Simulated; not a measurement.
Reactions of CH$_{7}$Cl$_{2}$NSi$_{2}$, SMILES `C[SiH](Cl)N[SiH2]Cl`.

Computed with an electronic-structure code on PBE0-D4/def2-TZVP structures; ΔE is electronic, products minus reactants. CBS: MP2 limit from def2 TZ/QZ plus the TZ coupled-cluster correction, frozen cores. This one scheme is used for every species. DFT in def2-TZVPP. For Br, Se outer-core shells are correlated without core-valence functions, which leaves a few kJ/mol of doubt a bond. Scalar relativity is left out up to krypton. Each species was taken in one conformer, which may not be the lowest.

| reaction | B2PLYP (kJ/mol) | MP2/CBS(def2) (kJ/mol) | ωB97X-V (kJ/mol) | CCSD(T)/CBS(def2) (kJ/mol) |
| --- | --- | --- | --- | --- |
| `C[SiH](Cl)N[SiH2]Cl` + `BN(C)[SiH2]Cl` → `CN([SiH2]Cl)[SiH2]Cl` + `BN[SiH](C)Cl` | 7 | 7 | 7 | 7 |
| `C[SiH](Cl)N[SiH2]Cl` + `CO[SiH2]S` → `CO[SiH2]S[SiH2]Cl` + `C[SiH](N)Cl` | 2 | -6 | -1 | -1 |
| `C[SiH](Cl)N[SiH2]Cl` + HBr → `Cl[SiH2]Br` + `C[SiH](N)Cl` | -26 | -27 | -23 | -23 |
| `C[SiH](Cl)N[SiH2]Cl` + `O[SiH2]O` → `O[SiH2]O[SiH2]Cl` + `C[SiH](N)Cl` | -55 | -49 | -51 | -51 |
| `C[SiH](Cl)N[SiH2]Cl` + `BBBr` → `Cl[SiH2]BBr` + `BN[SiH](C)Cl` | -57 | -52 | -53 | -55 |
| `C[SiH](Cl)N[SiH2]Cl` + H₂Se → `Cl[SiH2][SeH]` + `C[SiH](N)Cl` | 10 | 8 | 13 | 11 |
| `C[SiH](Cl)N[SiH2]Cl` + `C=C[SiH](Cl)Br` → `C=C[SiH](Cl)N[SiH2]Cl` + `C[SiH](Cl)Br` | 0 | -1 | -1 | 0 |
| `C[SiH](Cl)N[SiH2]Cl` + `C=C[SiH](F)Br` → `C[SiH](Cl)Br` + `C=C[SiH](F)N[SiH2]Cl` | -4 | -5 | -5 | -5 |
| `C[SiH](Cl)N[SiH2]Cl` + `BC(O)[SiH3]` → `OC([SiH3])[SiH2]Cl` + `BN[SiH](C)Cl` | -49 | -46 | -48 | -47 |
| `C[SiH](Cl)N[SiH2]Cl` + `C=[N][AlH2]` → `C=N[SiH](C)Cl` + `[AlH2][NH][SiH2]Cl` | -10 | -12 | -9 | -11 |

Largest T1 diagnostic: 0.015, for `C=[N][AlH2]`.

Wall-clock times of runs on species here (2 to 14 atoms): PBE0-D4/def2-TZVPP single point (25 runs), 0.5 to 6.5 s each on 2 to 4 threads, plus one NVIDIA H100 GPU for 5 of the runs; PBE0-D4/def2-TZVP vibrational analysis (18 runs), 3.5 s to 3.6 min each on 2 to 4 threads, plus one NVIDIA H100 GPU for 3 of the runs. They ran on various AMD EPYC, Arm Neoverse and Intel Xeon processors (where recorded). Some hosts and some GPUs were shared, so the times are rough. The program was a development build.
